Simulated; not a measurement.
`[CH3][GeH2][CH]=[Se]` + `OC=S` → `[CH3][GeH2][O]C=S` + `C=[Se]`  (ligand exchange at a Ge–C bond)

Program: an electronic-structure code. Geometries: PBE0-D4/def2-TZVP. ΔE: electronic, gas phase. CBS: MP2 limit from def2 TZ/QZ plus the TZ coupled-cluster correction, frozen cores. This one scheme is used for every species. Functionals use def2-TZVPP. For Ge, Se outer-core shells are correlated without core-valence functions, which leaves a few kJ/mol of doubt a bond. Scalar relativity is left out up to krypton. One conformer a species, not always the lowest.

| level | ΔE (kJ/mol) |
| --- | --- |
| PBE0-D4 | -37.4 |
| r2SCAN | -42.2 |

Question: What does CCSD(T)/CBS give? (An estimate is asked.)

Answer: the program gave: -40.9 kJ/mol. The listed levels differ from it by 3.5, -1.3 kJ/mol.

Largest T1 diagnostic among the species: 0.018.

The D4 term adds +3.1 kJ/mol with B3LYP and +1.5 kJ/mol with PBE0; it sums over pairs of atoms, weighted by their polarisabilities, and B3LYP, whose exchange is more repulsive, gets the larger term. In def2-TZVPP, CCSD(T) changes the Hartree–Fock value by +18.6 kJ/mol (the triples alone add +1.8 kJ/mol) and MP2 changes it by +21.1 kJ/mol.

B3LYP here is the variant with VWN-RPA as its local correlation; programs differ in this.

CCSD(T)/CBS has its own doubt, a few kJ/mol and more with outer-core shells, so smaller differences from it don't rank the levels.

Wall times of runs on species here (4 to 11 atoms): PBE0-D4/def2-TZVPP single point (4 runs), 0.55 to 4.1 s each; PBE0-D4/def2-TZVP vibrational analysis (2 runs), 11 to 22 s each; PBE0-D4/def2-TZVP relaxation (4 runs), 2.4 to 89 s each; CCSD(T)/def2-TZVPP single point (4 runs), 3 s to 4.6 min each. They ran on 2 to 4 threads of various Arm Neoverse and Intel Xeon processors. The hosts were shared, so the times are rough. The program was a development build.
